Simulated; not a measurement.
Calculated with an electronic-structure code (gas phase, PBE0-D4/def2-TZVP geometries, no zero-point term in ΔE). CCSD(T)/CBS adds triple-zeta CCSD(T) − MP2 to the extrapolated MP2 energy (def2 sets, frozen cores). Each species was taken in one conformer, which may not be the lowest.

Consider the redistribution: `C=C[SiH](O)O[SiH2]O` + `C/N=C\[SiH3]` → `C=C[Si@@H](O)O[Si@@H](C)O` + `N=C[SiH3]`.

`C=C[SiH](O)O[SiH2]O`:

Cartesian coordinates in Å:
```
C -2.201 -0.178 -1.041
C -1.820 0.789 -0.210
Si -0.410 0.599 0.964
O 0.632 1.846 0.668
O 0.328 -0.836 0.706
Si 1.608 -1.417 -0.134
O 2.774 -0.279 -0.300
H -3.034 -0.057 -1.728
H -1.690 -1.136 -1.069
H -2.368 1.730 -0.222
H -0.824 0.642 2.388
H 1.204 2.109 1.391
H 1.104 -1.874 -1.456
H 2.220 -2.532 0.618
H 2.478 0.593 -0.575
```

`C/N=C\[SiH3]`:

```xyz
11

C     0.479   -0.420   -1.525
N    -0.855   -0.029   -1.164
C    -1.113    0.273    0.037
Si    0.065    0.292    1.535
H     0.446   -1.421   -1.965
H     0.845    0.254   -2.305
H     1.201   -0.424   -0.695
H    -2.152    0.562    0.236
H     1.182    1.255    1.339
H     0.638   -1.055    1.796
H    -0.737    0.713    2.712
```

`C=C[Si@@H](O)O[Si@@H](C)O`:

```xyz
18

C    -0.530    1.375    3.000
C    -1.196    0.966    1.924
Si   -0.613    1.291    0.203
O     0.925    1.886    0.342
O    -0.609   -0.088   -0.667
Si    0.431   -1.343   -0.896
C     0.064   -2.180   -2.501
O     1.972   -0.778   -0.957
H    -0.877    1.169    4.009
H     0.398    1.932    2.911
H    -2.119    0.406    2.067
H    -1.458    2.266   -0.531
H     1.205    2.513   -0.326
H     0.261   -2.270    0.255
H     0.162   -1.478   -3.332
H    -0.952   -2.580   -2.504
H     0.757   -3.008   -2.668
H     2.180   -0.080   -0.328
```

`N=C[SiH3]`:

Z-matrix (Å, degrees):
```
Si
C 1 1.889
H 1 1.488 2 108.9
H 1 1.481 2 109.8 3 -121.3
H 1 1.488 2 108.9 3 117.3
N 2 1.269 1 119.7 3 121.5
H 2 1.102 1 118.3 3 -58.6
H 6 1.023 2 111.5 1 180.0
```

```
                    species  CCSD(T)/CBS(def2) energy (Eh)
      `C=C[SiH](O)O[SiH2]O`                     -884.79013
             `C/N=C\[SiH3]`                     -424.05135
`C=C[Si@@H](O)O[Si@@H](C)O`                     -924.07130
                `N=C[SiH3]`                     -384.79808
```

Task: Work out ΔE.

Result: ΔE = (-924.07130) + (-384.79808) − (-884.79013) − (-424.05135) = -0.02790 Eh = -0.76 eV.

Largest T1 diagnostic among the species: 0.012.

From PBE to PBE0 (25 % exact exchange), in def2-TZVPP and without D4, ΔE moves by −0.04 eV.

Wall-clock times of runs on species here (8 to 18 atoms): PBE0-D4/def2-TZVPP single point (4 runs), 1.8 to 6.5 s each on 2 to 3 threads, plus one NVIDIA H100 GPU for 2 of the runs; CCSD(T)/def2-TZVPP single point (4 runs), 18 s to 8.3 min each on 2 to 3 threads, plus one NVIDIA H100 GPU for 2 of the runs; PBE0-D4/def2-TZVP relaxation (4 runs), 24 to 77 s each on 2 to 3 threads, plus one NVIDIA H100 GPU for 2 of the runs; PBE0-D4/def2-TZVP vibrational analysis (2 runs), 52 s to 3.1 min each on 2 threads. They ran on various AMD EPYC and Arm Neoverse processors (where recorded). Some hosts and some GPUs were shared, so the times are rough. The program was a development build.
